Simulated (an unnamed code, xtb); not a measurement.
One start relaxed at several levels (xtb for GFN2-xTB, else the unnamed code in def2-TZVP; the unnamed code runs restricted): C2H6Cl2Si (intended: SMILES ClC[SiH2]CCl), force-field geometry of the drawing.

```xyz
11

Cl     1.3561    -0.1803     2.1292
C      0.3672    -1.1442     1.0086
Si    -0.7856    -0.0309     0.0449
C      0.1562     0.9640    -1.2279
Cl     1.1147     2.2312    -0.4290
H     -0.2337    -1.8726     1.5908
H      1.0272    -1.6920     0.3051
H     -1.7617    -0.8753    -0.6589
H     -1.5039     0.8683     0.9603
H     -0.5652     1.4399    -1.9233
H      0.8286     0.2921    -1.7997
```
Charge 0, spin multiplicity 1.

Bonds are judged by distance (1.2 times the sum of covalent radii, 1.32 for bridging hydrogen, 1.5 where pieces are held stiffly; atoms across a flat four-ring of two O, N, S or halogen bridges, and doubly bridged s-block atoms, are not joined).

```json
[
 {"level": "GFN2-xTB", "first stationary point": "very flat minimum (lowest mode 20 cm⁻¹; its symmetry is not resolved)", "lowering from it (kcal/mol)": "0.0", "final structure": "same bonds", "point group": "Cs", "C–Cl bonds (Å)": "1.789", "C–Si bonds (Å)": "1.912", "C–H bonds (Å)": "1.087 to 1.088", "lowest mode (cm⁻¹)": "20", "rough cost (core-s, shared machine)": "-"},
 {"level": "PBE", "first stationary point": "minimum", "lowering from it (kcal/mol)": "0.0", "final structure": "same bonds", "point group": "Cs", "C–Cl bonds (Å)": "1.801", "C–Si bonds (Å)": "1.895", "C–H bonds (Å)": "1.099", "lowest mode (cm⁻¹)": "28", "rough cost (core-s, shared machine)": "200"},
 {"level": "PBE0", "first stationary point": "minimum", "lowering from it (kcal/mol)": "0.0", "final structure": "same bonds", "point group": "Cs", "C–Cl bonds (Å)": "1.783", "C–Si bonds (Å)": "1.884", "C–H bonds (Å)": "1.091", "lowest mode (cm⁻¹)": "26", "rough cost (core-s, shared machine)": "500"}
]
```

GFN2-xTB: Another start of this set ends 1.65 kcal/mol lower at this level (same bonds; that end against this one: another conformation, C–Si–C–Cl torsions 59/178° against 73°; C1).
PBE: Another start of this set ends 2.59 kcal/mol lower at this level (same bonds; that end against this one: another conformation or arrangement; C2).
PBE0: Another start of this set ends 2.70 kcal/mol lower at this level (same bonds; that end against this one: another conformation or arrangement; C2).
